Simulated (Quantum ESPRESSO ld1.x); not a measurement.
Species: the berkelium ion Bk3+. Configuration: [Rn] 5f6 7p2 (not the ground configuration). All-electron calculation, scalar-relativistic Kohn-Sham, PBE, spin-unpolarised, spherical densities, point nucleus. Program: ld1.x of Quantum ESPRESSO 7.5.

Normalised radial functions P(r) = r R(r), r in bohr:

r	5s
0.001831	0.2493
0.002149	0.2673
0.002502	0.2834
0.002936	0.2984
0.003445	0.3102
0.004011	0.3171
0.004707	0.3181
0.005524	0.3108
0.006482	0.2929
0.007546	0.2639
0.008856	0.2187
0.01039	0.1567
0.0122	0.0775
0.0142	-0.0128
0.01666	-0.1201
0.01955	-0.2328
0.02294	-0.3395
0.02671	-0.4213
0.03134	-0.4685
0.03678	-0.4565
0.04282	-0.3754
0.05025	-0.2113
0.05897	0.0217
0.0692	0.2875
0.08056	0.5150
0.09454	0.6546
0.1109	0.6214
0.1302	0.3812
0.1516	-0.0086
0.1779	-0.4800
0.2087	-0.8441
0.243	-0.9343
0.2852	-0.6720
0.3346	-0.0892
0.3927	0.6319
0.4572	1.2220
0.5365	1.5550
0.6296	1.5297
0.7388	1.2288
0.8601	0.8403
1.009	0.4711
1.184	0.2184
1.39	0.0826
1.618	0.0266
1.899	0.0063
2.228	0.0011
2.594	0.0002
3.044	0.0000
3.573	0.0000
4.192	0.0000
4.881	0.0000
5.728	0.0000
6.721	0.0000
7.888	0.0000
9.182	0.0000
10.78	0.0000

5s: eigenvalue -434.67 eV, 4 radial nodes at r = 0.0139, 0.0582, 0.151, 0.342 bohr, <r> = 0.600 bohr, 90 % of the charge inside 0.845 bohr.

Time and hardware: the run behind this needed 0.74 s (wall time) on one thread (processor not recorded).
